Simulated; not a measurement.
Reaction (ligand exchange at the Si–N bond): `C=CCN[SiH2]Cl` + `C=CN[SiH3]` → `C=CN([SiH3])[SiH2]Cl` + `C=CCN`

Gas-phase electronic energies from the program, PBE0-D4/def2-TZVP geometries. CCSD(T)/CBS is the MP2 limit (def2-TZVPP, def2-QZVPP) plus CCSD(T) − MP2 in def2-TZVPP, frozen cores. This one scheme is used for every species. DFT in def2-TZVPP. B3LYP here is the variant with VWN-RPA as its local correlation; programs differ in this. One conformer a species, not always the lowest.

| level | ΔE (kJ/mol) | difference from CCSD(T)/CBS |
| --- | --- | --- |
| PBE-D4 | 25.4 | 7.6 |
| r2SCAN-D4 | 26.4 | 8.6 |
| PBE0-D4 | 24.4 | 6.6 |
| B3LYP-D4 | 25.4 | 7.6 |
| ωB97X-V | 23.1 | 5.3 |
| ωB97M-V | 21.7 | 3.9 |
| B2PLYP | 27.3 | 9.5 |
| PBE | 30.8 | 13.0 |
| r2SCAN | 27.5 | 9.7 |
| PBE0 | 29.1 | 11.3 |
| B3LYP | 34.5 | 16.7 |
| HF/def2-TZVPP | 33.6 | 15.8 |
| MP2/def2-TZVPP | 16.8 | -1.0 |
| SCS-MP2/def2-TZVPP | 18.5 | 0.7 |
| CCSD/def2-TZVPP | 20.0 | 2.2 |
| CCSD(T)/def2-TZVPP | 17.5 | -0.3 |
| HF/def2-QZVPP | 33.4 | 15.6 |
| MP2/def2-QZVPP | 16.9 | -0.9 |
| SCS-MP2/def2-QZVPP | 18.8 | 1.0 |
| HF/CBS(def2) | 33.4 | 15.6 |
| MP2/CBS(def2) | 17.1 | -0.7 |
| CCSD/CBS(def2) | 20.3 | 2.5 |
| CCSD(T)/CBS | 17.8 | 0 |

Largest T1 diagnostic among the species: 0.012.

In def2-TZVPP, CCSD(T) changes the Hartree–Fock value by −16.1 kJ/mol (the triples alone add −2.5 kJ/mol) and MP2 changes it by −16.8 kJ/mol. The D4 term adds −9.1 kJ/mol with B3LYP and −4.7 kJ/mol with PBE0; it sums over pairs of atoms, weighted by their polarisabilities, and B3LYP, whose exchange is more repulsive, gets the larger term.

CCSD(T)/CBS has its own doubt, a few kJ/mol and more with outer-core shells, so smaller differences from it don't rank the levels.

Wall times of runs on species here (11 to 14 atoms): PBE-D4/def2-TZVPP single point (4 runs), 2 to 23 s each on 2 threads, plus one NVIDIA H100 GPU for 2 of the runs; PBE0-D4/def2-TZVP vibrational analysis (2 runs), 86 s each on 2 threads, plus one NVIDIA H100 GPU for one of the runs. The processor was AMD EPYC 7R13 (where recorded). Some hosts and some GPUs were shared with other jobs. The program was a development build.
